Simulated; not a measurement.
Reactions of C2H9GaSi, SMILES `CC[SiH2][GaH2]`.

Calculated with an electronic-structure code (gas phase, PBE0-D4/def2-TZVP geometries, no zero-point term in ΔE). CCSD(T)/CBS is the MP2 limit (def2-TZVPP, def2-QZVPP) plus CCSD(T) − MP2 in def2-TZVPP, frozen cores. This one scheme is used for every species. Double bonds are as drawn, so ΔE can hold a change between cis and trans. Elements past krypton have def2 core potentials. For Br, Ga, Te outer-core shells are correlated without core-valence functions, which leaves a few kJ/mol of doubt a bond. Scalar relativity is left out up to krypton. One conformer a species, not always the lowest. Close contacts that the SMILES don't draw, and that count in the energies: Ga···Cl 2.76 Å in `ClC[SiH2][GaH2]`; Ga···S 2.53 Å in `S[PH][GaH2]`.

(1) Order these by ΔE at CCSD(T)/CBS, lowest first. (Estimate.)
A. `CC[SiH2][GaH2]` + H–F → `CC[SiH2]F` + `[GaH3]`
B. `CC[SiH2][GaH2]` + `OPS` → `S[PH][GaH2]` + `CC[SiH2]O`
C. `CC[SiH2][GaH2]` + `[OH][Ga]([SiH3])[SH]` → `[OH][Ga]([SiH3])[GaH2]` + `CC[SiH2]S`
D. `CC[SiH2][GaH2]` + `[SiH3][Te]CCl` → `ClC[SiH2][GaH2]` + `CC[Te][SiH3]`
E. `CC[SiH2][GaH2]` + `B1CN1` → `[GaH2][N]1BC1` + `CC[SiH3]`
F. `CC[SiH2][GaH2]` + `[SiH3]O/C=C\Br` → `[GaH2][O]/C=C/Br` + `CC[SiH2][SiH3]`
G. `CC[SiH2][GaH2]` + `N[SiH3]` → `[SiH3]N[SiH2][GaH2]` + ethane

Largest T1 diagnostic: 0.015, for `[OH][Ga]([SiH3])[GaH2]`.

Answers

(1) B (-31.8 kcal/mol), A (-27.9 kcal/mol), G (-17.7 kcal/mol), E (-13.8 kcal/mol), D (-6.0 kcal/mol), C (+2.5 kcal/mol), F (+5.3 kcal/mol).

Wall times of runs on species here (2 to 14 atoms): PBE0-D4/def2-TZVPP single point (22 runs), 0.15 to 6 s each on 2 to 4 threads; PBE0-D4/def2-TZVP vibrational analysis (21 runs), 1.2 s to 5.2 min each on 2 to 4 threads, plus one NVIDIA H100 GPU for one of the runs. They ran on various AMD EPYC, Arm Neoverse and Intel Xeon processors (where recorded). Some hosts and some GPUs were shared, and the program was a development build.
